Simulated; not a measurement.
Isolated molecules relaxed with PBE0-D4/def2-TZVP; ΔE leaves out vibrations. CCSD(T)/CBS adds triple-zeta CCSD(T) − MP2 to the extrapolated MP2 energy (def2 sets, frozen cores). This one scheme is used for every species. DFT in def2-TZVPP. One conformer a species, not always the lowest.

Consider the formal exchange of groups at the Si–N bond: `N[SiH](S)Cl` + CH₄ → `C[SiH](S)Cl` + NH₃.

Is it downhill or uphill in electronic energy at CCSD(T)/CBS, and by how much? (Best estimate.)

Computed: Uphill: ΔE = +0.65 eV.

What do these levels give: B97M-V, r2SCAN0-D4, CAM-B3LYP-D4, ωB97X-V, PBE, PBE0? (Best estimate.)

The program gave: B97M-V 0.67, r2SCAN0-D4 0.67, CAM-B3LYP-D4 0.71, ωB97X-V 0.66, PBE 0.61, PBE0 0.63 eV.

What do rigid-rotor, harmonic-oscillator terms from PBE0-D4/def2-TZVP frequencies (298.15 K, 1 bar) make of the CCSD(T)/CBS value? (Estimate.)

The calculation gave: ΔZPE = 0.00 eV, ΔH = +0.65 eV, ΔS = 12 J/(mol·K), ΔG = +0.61 eV.

Largest T1 diagnostic among the species: 0.010.

Leaving LDA and LC-ωPBE aside and taking each functional with its dispersion term where it has one, the values, not all of them listed here, spread over 0.11 eV, from PBE-D4 to BHLYP-D4. LDA lies +0.04 eV from PBE without D4. From BLYP to BHLYP (50 % exact exchange), in def2-TZVPP and without D4, ΔE moves by +0.05 eV. In def2-TZVPP, CCSD(T) changes the Hartree–Fock value by −0.10 eV (the triples alone add −0.01 eV) and MP2 changes it by −0.08 eV.

Wall times of runs on species here (4 to 9 atoms): LC-wPBE/def2-TZVPP single point (2 runs), 0.75 to 3.2 s each; BHLYP-D4/def2-TZVPP single point (4 runs), 0.25 to 4.6 s each; B97M-V/def2-TZVPP single point (4 runs), 1 to 11 s each; PBE0-D4/def2-TZVP vibrational analysis (4 runs), 1.7 s to 2.1 min each. They ran on 2 threads of AMD EPYC 7R13 or Arm Neoverse V2 (where recorded). Some hosts were shared, and the program was a development build.
